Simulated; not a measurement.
Charge is removed step by step from the 6p down level of neutral darmstadtium, starting from [Hg] 5f14 6p(up 3, down 3) 6d9 7s1. Calculated with a radial shooting solver on a logarithmic mesh with Libxc functionals: non-relativistic Kohn-Sham, LDA (Slater exchange, Perdew-Wang correlation), spin-polarised, spherical densities, point nucleus; open shells are filled with parallel spins first (spin-orbit coupling, left out, can overturn this in heavy ions); relativity is left out, which matters for an element this heavy.

removed (e),E - E(0) (eV),eigenvalue (eV),E minus straight line (eV)
0,0.000,-43.862,0.000
0.125,5.564,-45.172,-0.605
0.25,11.294,-46.514,-1.044
0.375,17.194,-47.886,-1.313
0.5,23.267,-49.285,-1.410
0.625,29.516,-50.709,-1.329
0.75,35.945,-52.157,-1.070
0.875,42.556,-53.628,-0.627
1,49.353,-55.120,0.000

Removing the whole electron costs 49.353 eV by Delta-SCF, against 43.862 eV from minus the eigenvalue at the starting occupation. Slater's transition state (half an electron removed) gives 49.285 eV. Integrating minus the eigenvalue over the occupation (Janak's theorem) gives 49.353 eV. The mean slope of the eigenvalue, de/dn, is 11.3 eV per electron.

Cost: 9 timed runs behind this needed 0.29 to 0.31 s of wall time each (median 0.3 s), on one thread (processor not recorded).
